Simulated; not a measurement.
Problem. Name a neutral molecule of B, C, S, Si and H with HOMO–LUMO gap (ωB97M-V/def2-TZVPP) between 8.20 and 8.50 eV and LUMO energy (PBE/def2-TZVPP) between -3.70 and -3.40 eV (PBE0-D4/def2-TZVP geometry).

Solution. `B[SiH](S)[SiH2]C` (8.23 eV, -3.49 eV). Other molecules can fit too; these were computed, each in one conformer that needn't be the lowest.

Wall times of runs on this molecule (14 atoms): PBE0-D4/def2-TZVPP single point, 5.5 s; PBE0-D4/def2-TZVP relaxation, 64 s. They ran on 4 threads of Arm Neoverse V1. The hosts were shared with other jobs. The program was a development build.
